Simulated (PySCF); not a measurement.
Four-centre ligand exchange

Start structure (CH8BNS, singlet), relaxed at PBE0-D4/def2-TZVP:

B1  (-1.161, -0.501, 0.040)
S2  (-0.503, -1.884, 1.151)
H3  (-1.173, -0.768, -1.138)
H4  (-2.225, -0.132, 0.479)
H5  (-0.099, 0.987, 1.189)
N6  (-0.179, 0.794, 0.194)
C7  (1.162, 0.636, -0.386)
H8  (0.378, -2.448, 0.311)
H9  (-0.651, 1.591, -0.228)
H10  (1.642, -0.207, 0.108)
H11  (1.055, 0.412, -1.446)
H12  (1.763, 1.536, -0.252)
(Å)

The step: CH₅N ([CH3][NH2]) + BH₃S ([BH2][SH]) → CH₆BN ([BH2][NH][CH3]) + H₂S; bonds formed: S2–H5; dative contacts that become bonds: B1–N6; bonds broken: B1–S2, H5–N6. Computed with PySCF 2.14 with density fitting (its default auxiliary sets; JK sets also for MP2 and CCSD(T)) (basis: def2-TZVPP and def2-QZVPP); correlated methods freeze the cores. Extrapolation: Hartree–Fock as exp(−7.88 √X), correlation as X^−2.97. Energies below are by CCSD(T) at an estimated basis limit (MP2 extrapolated from triple and quadruple zeta, plus CCSD(T) − MP2 in triple zeta).

Q: What are the electronic barrier and the energy of the step, from the start structure to the end structure? (To be estimated.)

A: By the calculation: Barrier 1.494 eV; step energy 0.457 eV (uphill); reverse barrier, their difference, 1.037 eV. Barrier and step energy count from the start structure, the reverse barrier from the end structure.

The saddle point: One imaginary mode of 935i cm⁻¹.
```tsv
pair	start (Å)	saddle (Å)	end (Å)
B1–N6	1.63	1.51	1.38
S2–H5	2.90	1.49	1.34
B1–S2	1.89	2.21	3.92
H5–N6	1.02	1.54	2.67
```

Zero-point energy (harmonic, PBE0-D4): ZPE is 2.745 eV at the start and 2.518 eV at the saddle, so the barrier goes from 1.494 to 1.267 eV.

First-order rate constant out of the start structure at 698 K by transition-state theory, with harmonic vibrational free energies alone and no tunnelling: ΔA‡ = 1.244 eV, so k = (kB T/h) exp(−ΔA‡/kB T) ≈ 10^4 s⁻¹ (an order of magnitude at best: rotation, the number of equivalent paths and anharmonicity are left out).

The T1 diagnostic stays at or below 0.012.

Labels in which every atom is bracketed show which atoms are joined, not bond orders.

For scale, one of the runs: CCSD(T)/def2-TZVPP, 247 basis functions, launched by `OMP_NUM_THREADS=4 python run.py`. The run took 17 min on 4 CPU threads of an Arm Neoverse V2 (shared host), with 5 GiB of host memory at its peak.
